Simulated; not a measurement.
The gradient vanishes at this geometry of Al2F2, here in pieces AlF + AlF (point group C2v).

```xyz
4

Al    -0.8118     0.0000    -1.6853
Al    -0.8118     0.0000     1.6853
F      0.8118     0.0000    -2.0375
F      0.8118     0.0000     2.0375
```
Charge 0, spin multiplicity 1.

**Question.** A frequency calculation with PBE0-D3(BJ)/def2-TZVP, restricted as run follows. What does it show?

**Answer.** Saddle of order 2, 57i, 48i cm⁻¹. Harmonic wavenumbers (cm⁻¹): 57i, 48i, 40, 107, 784, 798. The lowest imaginary mode moves mainly F4, F3, Al2, Al1. Stepping along it and relaxing lowers the energy by 5.97 kJ/mol: the bonds are kept (pieces AlF + AlF) (that point against this one: another conformation or arrangement), and the point group is then Cs (minimum). The finite-difference Hessian keeps the D3 coordination weights fixed. Another start of this set ends 52.3 kJ/mol lower than the final point (planar, 4 bonds (2 Al with 2 neighbours, 2 F with 2 neighbours); D2h).
